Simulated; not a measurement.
All-electron atom: Lu4+ in [Xe] 4f13.

Method: Dirac Kohn-Sham, LDA (Slater exchange, Perdew-Wang correlation), spin-unpolarised, spherical densities, point nucleus; open shells fill j = l - 1/2 first; computed with a radial shooting solver on a logarithmic mesh with Libxc functionals.

Energy parts (eV):
part                      energy
total                 -396443.22
kinetic                441926.79
electron-nucleus      -982984.03
Hartree                152548.85
exchange-correlation    -7934.83

Orbitals (lengths in bohr, moments of r in powers of bohr; <r^-3> diverges for s and p1/2; r(max) is where P^2 peaks):
orbital  occ.  eigenvalue (eV)  <r^-3>   r(max)   <1/r>
1s1/2       2        -63158.23       -  0.01214   82.18
2s1/2       2        -10786.45       -  0.06954   19.88
2p1/2       2        -10300.18       -  0.05193   19.85
2p3/2       4        -9183.887   14130  0.05846   16.95
3s1/2       2        -2482.489       -   0.1961   7.285
3p1/2       2        -2267.076       -   0.1839   7.204
3p3/2       4        -2029.071    3139   0.1975   6.458
3d3/2       4        -1662.386   539.3   0.1551   6.350
3d5/2       6        -1610.389   465.2   0.1589   6.171
4s1/2       2        -533.0748       -   0.4465   3.058
4p1/2       2        -445.3754       -   0.4472   2.950
4p3/2       4        -390.8304   719.1   0.4761   2.688
4d3/2       4        -246.3670   107.0   0.4752   2.470
4d5/2       6        -236.3766   90.44   0.4845   2.407
4f5/2       6         -58.7126   15.08   0.4619   1.900
4f7/2       7         -57.0982   14.39   0.4671   1.872
5s1/2       2        -105.8214       -    1.032   1.174
5p1/2       2         -80.4825       -    1.112   1.053
5p3/2       4         -72.6925   101.6    1.194  0.9664
5d3/2       0         -39.3433   8.742    1.519  0.7108
5d5/2       0         -38.5413   7.370    1.553  0.6952
6s1/2       0         -34.7006       -    2.426  0.4990

The highest occupied level is 4f7/2 at -57.098 eV. For comparison, the ionisation energy in NIST's Atomic Spectra Database is 66.8 eV (semi-empirical). In exact Kohn-Sham theory the highest level is minus the ionisation energy, but local and semilocal functionals leave it too shallow, through self-interaction and a potential that decays too fast; potentials with the right tail come closer. Summed over all electrons, <r^2> = 29.14 bohr^2, which gives a Langevin (diamagnetic) susceptibility term of -23.1 x 10^-6 cm^3/mol. The density falls to 0.001 e/bohr^3 at r = 2.90 bohr.

Beside tabulated values, note that spin-unpolarised runs miss the spin-polarisation part of the exchange energy of open shells.

The run behind this took 0.2 s on one thread (processor not recorded).
